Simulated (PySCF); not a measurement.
## Calculated NMR data

Method: coordinates at the GFN2-xTB level, PBE0/pcSseg-1 with gauge-including orbitals, in PySCF (gas phase, fast rotation and ring inversion assumed for equivalent nuclei, non-relativistic Hamiltonian, one computed conformer).

Shifts are taken against calculated references (same method and geometry level): ¹H (σref 31.72), ¹³C (σref 186.93) against TMS. Where no couplings were computed, multiplicities follow the n + 1 count of equivalent neighbours, and m marks all less simple cases (inequivalent or close neighbours, rings, F or P nearby). Shifts are as computed. Against solution values, carbons near 30 ppm lie about +3 ppm off and those near 130 ppm about +5 ppm. Of 1309 compounds with measured shifts, 239 miss one by over three times the rms of a fit or turn the order of signals round; such compounds aren't used in these exercises. OH and NH positions are gas-phase values without hydrogen bonding to other molecules.

Compound 1 (C6H10N2Si). ¹H NMR (400 MHz, computed): δ 9.06 (d, 1H), 7.94 (m, 1H), 7.87 (m, 1H), 7.34 (m, 1H), 5.25 (s, 2H), 3.00 (s, 3H), -0.09 (br s, 1H). ¹³C{¹H} NMR (computed): δ 169.6, 155.2, 139.8, 135.2, 128.3, 32.8. Structure: `InChI=1S/C6H10N2Si/c1-7-9-6-4-2-3-5-8-6/h2-5,7H,9H2,1H3`.

Compound 2 (C3H7NO2Si2). ¹H NMR (400 MHz, computed): δ 9.65 (s, 1H), 5.15 (s, 3H), 4.26 (s, 3H). ¹³C{¹H} NMR (computed): δ 201.4, 118.3, 71.0. Structure: `N#C[C@@]([SiH3])(C=O)O[SiH3]`.

Compound 3 (C8H8OSi). ¹H NMR (400 MHz, computed): δ 9.59 (s, 1H), 6.38 (m, 1H), 5.42 (m, 1H), 5.35 (m, 1H), 4.51 (t, 2H), 1.96 (m, 2H). ¹³C{¹H} NMR (computed): δ 180.9, 142.4, 121.8, 104.4, 97.9, 89.0, 75.3, 24.3. Structure: `C(#CC#C[SiH2]CC=C)C=O`.

Time and hardware: 3 timed runs behind this (PBE0/pcSseg-1 NMR shielding; inputs of 15 to 19 atoms) took 44 to 53 s of wall time each, on one thread of Arm Neoverse N1 or Arm Neoverse V1. The hosts were shared, so the times are rough.
